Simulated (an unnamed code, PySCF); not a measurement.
Reaction (SMILES): ClC[CH]CCl -> Cl[CH]CCCl
Each molecule is optimised on its own at B3LYP-D3(BJ)/def2-TZVP (unnamed code), one conformer each, not searched for the lowest.

Wanted: isomerisation energy (electronic energy difference), in kcal/mol. Correlated levels leave the core frozen unless marked. UHF or UKS for open shells. Spin-orbit coupling is left out. Non-relativistic. Basis-set limits of correlation are two-point, X^-3; Hartree-Fock from the larger set. [CCSD(T)-MP2]/basis is that difference in the basis named.

```json
[
 {"level": "HF/STO-3G", "program": "unnamed code", "isomerisation energy (kcal/mol)": "0.1", "minus last row": "1.3"},
 {"level": "HF/6-31G*", "program": "unnamed code", "isomerisation energy (kcal/mol)": "-0.2", "minus last row": "1.0"},
 {"level": "HF/cc-pV(Q+d)Z", "program": "unnamed code", "isomerisation energy (kcal/mol)": "-0.5", "minus last row": "0.7"},
 {"level": "PBE/def2-TZVPD", "program": "unnamed code", "isomerisation energy (kcal/mol)": "0.5", "minus last row": "1.7"},
 {"level": "revPBE-D3(BJ)/def2-TZVPD", "program": "unnamed code + dftd3", "isomerisation energy (kcal/mol)": "0.5", "minus last row": "1.7"},
 {"level": "r2SCAN-D4/def2-TZVPD", "program": "unnamed code + dftd4", "isomerisation energy (kcal/mol)": "-0.1", "minus last row": "1.1"},
 {"level": "PBE0/6-31G*", "program": "unnamed code", "isomerisation energy (kcal/mol)": "-0.3", "minus last row": "0.9"},
 {"level": "r2SCAN0/def2-TZVPD", "program": "unnamed code", "isomerisation energy (kcal/mol)": "-1.0", "minus last row": "0.2"},
 {"level": "M06-2X/def2-TZVPD", "program": "PySCF", "isomerisation energy (kcal/mol)": "-0.5", "minus last row": "0.7"},
 {"level": "HSE06-D3(BJ)/def2-TZVPD", "program": "unnamed code + dftd3", "isomerisation energy (kcal/mol)": "-0.8", "minus last row": "0.4"},
 {"level": "CAM-B3LYP-D4/def2-TZVPD", "program": "unnamed code + dftd4", "isomerisation energy (kcal/mol)": "-0.7", "minus last row": "0.5"},
 {"level": "B2PLYP-D3(BJ)/def2-TZVPD", "program": "unnamed code + dftd3", "isomerisation energy (kcal/mol)": "-0.3", "minus last row": "0.9"},
 {"level": "PBE-QIDH/def2-TZVPD", "program": "unnamed code", "isomerisation energy (kcal/mol)": "-2.0", "minus last row": "-0.8"},
 {"level": "RPA@PBE/cc-pV(T+d)Z", "program": "unnamed code", "isomerisation energy (kcal/mol)": "-1.3", "minus last row": "-0.1"},
 {"level": "RI-MP2/cc-pV(Q+d)Z", "program": "unnamed code", "isomerisation energy (kcal/mol)": "-2.2", "minus last row": "-1.0"},
 {"level": "RI-MP2/CBS(cc-pV(T+d)Z,cc-pV(Q+d)Z)", "program": "unnamed code", "isomerisation energy (kcal/mol)": "-2.1", "minus last row": "-0.9"},
 {"level": "SCS-MP2/STO-3G", "program": "unnamed code", "isomerisation energy (kcal/mol)": "1.1", "minus last row": "2.3"},
 {"level": "SCS-MP2/cc-pV(T+d)Z", "program": "unnamed code", "isomerisation energy (kcal/mol)": "-1.7", "minus last row": "-0.5"},
 {"level": "CCSD/cc-pV(T+d)Z", "program": "unnamed code", "isomerisation energy (kcal/mol)": "-1.5", "minus last row": "-0.3"},
 {"level": "RI-MP2/CBS(cc-pV(T+d)Z,cc-pV(Q+d)Z)+[CCSD(T)-MP2]/cc-pV(T+d)Z", "program": "unnamed code", "isomerisation energy (kcal/mol)": "-1.2", "minus last row": "0.0"}
]
```
